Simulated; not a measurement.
Species: the lawrencium ion Lr52+. Configuration: [Kr] 4d10 4f5. Calculated with a radial shooting solver on a logarithmic mesh with Libxc functionals: Dirac Kohn-Sham, PBE, spin-unpolarised, spherical densities, finite nucleus; open shells fill j = l - 1/2 first; Fermi nuclear charge, rms radius 5.95 fm (estimated from 0.836 A^(1/3) + 0.57 fm).

Spin-orbit splittings of the eigenvalues, e(l+1/2) - e(l-1/2), with zeta = 2 splitting/(2l+1) and mean radii in bohr:

shell  occ.  splitting (eV)  zeta (eV)  <r> j=l-1/2  <r> j=l+1/2
2p        6            6834       4556      0.03732      0.04916
3p        6            1640       1093       0.1144       0.1350
3d       10           308.4      123.4       0.1156       0.1214
4p        6           504.9      336.6       0.2505       0.2839
4d       10           93.53      37.41       0.2726       0.2814
4f        5           29.02      8.291       0.2551       0.2590
5p        0           201.3      134.2       0.4559       0.5004

The run behind this took 0.13 s of wall time on one thread (processor not recorded).
